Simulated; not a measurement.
The numbers below are computed, except where a source is named.
Q: The table gives one normalised radial function P(r) = r R(r) of Md66+ in [Ar] 3d10 4s2 4p5 (r in bohr). Level of theory: scalar-relativistic Kohn-Sham, LDA (Slater exchange, VWN5 correlation), spin-polarised, spherical densities, finite nucleus; open shells are filled with parallel spins first (spin-orbit coupling, left out, can overturn this in heavy ions); Fermi nuclear charge, rms radius 5.89 fm (estimated from 0.836 A^(1/3) + 0.57 fm) (a radial shooting solver on a logarithmic mesh with Libxc functionals).

r,P
0.0007065,0.0001
0.0007966,0.0001
0.0008982,0.0001
0.001013,0.0002
0.001133,0.0002
0.001277,0.0003
0.00144,0.0004
0.001624,0.0006
0.001816,0.0008
0.002048,0.0011
0.002309,0.0015
0.002603,0.0021
0.002911,0.0028
0.003283,0.0038
0.003701,0.0051
0.004173,0.0070
0.004668,0.0094
0.005263,0.0127
0.005934,0.0173
0.00669,0.0235
0.007543,0.0319
0.008437,0.0423
0.009513,0.0571
0.01073,0.0768
0.01209,0.1028
0.01353,0.1345
0.01525,0.1785
0.0172,0.2354
0.01939,0.3084
0.02169,0.3939
0.02445,0.5077
0.02757,0.6478
0.03108,0.8173
0.03477,1.0037
0.0392,1.2337
0.0442,1.4924
0.04983,1.7732
0.05574,2.0457
0.06284,2.3335
0.07085,2.5964
0.07989,2.8102
0.09007,2.9491
0.1007,2.9909
0.1136,2.9264
0.1281,2.7444
0.1444,2.4547
0.1615,2.1091
0.1821,1.6932
0.2053,1.2725
0.2315,0.8880
0.259,0.5889
0.292,0.3464
0.3292,0.1834
0.3712,0.0862
0.4151,0.0378
0.4681,0.0135
0.5278,0.0041
0.595,0.0010
0.6656,0.0002
0.7504,0.0000
0.8461,0.0000

Which n and l does it have? It may be an empty orbital.

A: n = 3, l = 2: the number of nodes gives n - l - 1 = 0, the rise at small r (about r^(l+1), flatter next to the nucleus through relativity) gives l, and the extent must fit the shell. The curve is that of 3d up; the table hardly tells the two spins apart. 3d up: eigenvalue -8675.4 eV, 0 radial nodes, <r> = 0.120 bohr, 90 % of the charge inside 0.185 bohr.

The run behind this took 0.17 s of wall time on one thread (processor not recorded).
